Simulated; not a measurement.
Isolated molecules relaxed with PBE0-D4/def2-TZVP; ΔE leaves out vibrations. CCSD(T)/CBS is the MP2 limit (def2-TZVPP, def2-QZVPP) plus CCSD(T) − MP2 in def2-TZVPP, frozen cores. This one scheme is used for every species. Functionals use def2-TZVPP. B3LYP here is the variant with VWN-RPA as its local correlation; programs differ in this. HSE06 is defined as in plane-wave codes. One conformer a species, not always the lowest.

`CBC(C)C` + NH₃ → `CC(C)BN` + CH₄  (ligand exchange at a B–C bond)

```
             level  ΔE (kJ/mol)  difference from CCSD(T)/CBS
            B97M-V       -138.8                          0.6
           PBE0-D4       -140.1                         -0.7
          HSE06-D4       -140.3                         -0.9
           ωB97M-V       -141.3                         -1.9
            B2PLYP       -146.1                         -6.7
              BLYP       -147.6                         -8.2
             B3LYP       -146.6                         -7.2
           r2SCANh       -142.5                         -3.1
           r2SCAN0       -142.1                         -2.7
         CAM-B3LYP       -147.3                         -7.9
           LC-ωPBE       -141.0                         -1.6
       HF/def2-SVP       -152.4                        -13.0
     CCSD/def2-SVP       -159.5                        -20.1
     HF/def2-TZVPP       -142.6                         -3.2
    MP2/def2-TZVPP       -143.9                         -4.5
SCS-MP2/def2-QZVPP       -142.2                         -2.8
       CCSD(T)/CBS       -139.4                            0
```

Largest T1 diagnostic among the species: 0.010.

At CCSD(T), def2-SVP lies −21.9 kJ/mol from the extrapolated value and def2-TZVPP −3.0 kJ/mol. Leaving LDA and LC-ωPBE aside and taking each functional with its dispersion term where it has one, the values, not all of them listed here, spread over 7.5 kJ/mol, from CAM-B3LYP-D4 to B97M-V. LDA lies −4.4 kJ/mol from PBE without D4.

CCSD(T)/CBS has its own doubt, a few kJ/mol and more with outer-core shells, so smaller differences from it don't rank the levels.

Wall-clock times of runs on species here (4 to 16 atoms): PBE0-D4/def2-TZVPP single point (4 runs), 0.25 to 16 s each on 2 to 4 threads; B97M-V/def2-TZVPP single point (4 runs), 1 to 27 s each on 2 to 4 threads; wB97M-V/def2-TZVPP single point (4 runs), 0.9 to 35 s each on 2 to 4 threads; PBE0-D4/def2-TZVP vibrational analysis (4 runs), 1.7 s to 4.8 min each on 2 to 4 threads, plus one NVIDIA H100 GPU for one of the runs. They ran on AMD EPYC 7R13 or Arm Neoverse V1 (where recorded). Some hosts and some GPUs were shared with other jobs. The program was a development build.
